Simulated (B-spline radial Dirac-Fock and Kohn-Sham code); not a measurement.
# Dipole and non-dipole photoemission parameters of Md³⁺ 3s

System: the Md³⁺ ion, configuration 1s2 2s2 2p6 3s2 3p6 3d10 4s2 4p6 4d10 4f14 5s2 5p6 5d10 5f12 6s2 6p6; threshold 7446.3 eV (orbital energy of the model). Model: Dirac-Hartree-Slater photoionisation with a Latter tail; cross sections with all multipoles, angular parameters from the dipole term and its interference with E2. Program: a radial atomic solver.

For linearly polarised light dσ/dΩ = σ/(4π) [1 + β P₂(cos θ) + (δ + γ cos²θ) sin θ cos φ], with θ from the polarisation vector and φ the angle between the beam and the projection of the electron momentum on the plane normal to the polarisation.

```
hν (eV)  σ (kb)      β      γ
   7760    7.64  1.523  2.191
 8047.8    7.31  1.539  1.992
   9590    5.77  1.606  1.332
   9650    5.72  1.608  1.313
  10100    5.36  1.622  1.182
  11500       ?      ?      ?
  12000    4.14  1.666  0.747
  15000    2.89  1.708  0.301
```

Q: Give the values at 11500 eV.

A: σ = 4.43 kb, β = 1.656, γ = 0.847.

Values without a named source are computed, but for edge energies of neutral atoms, which are taken from tables.
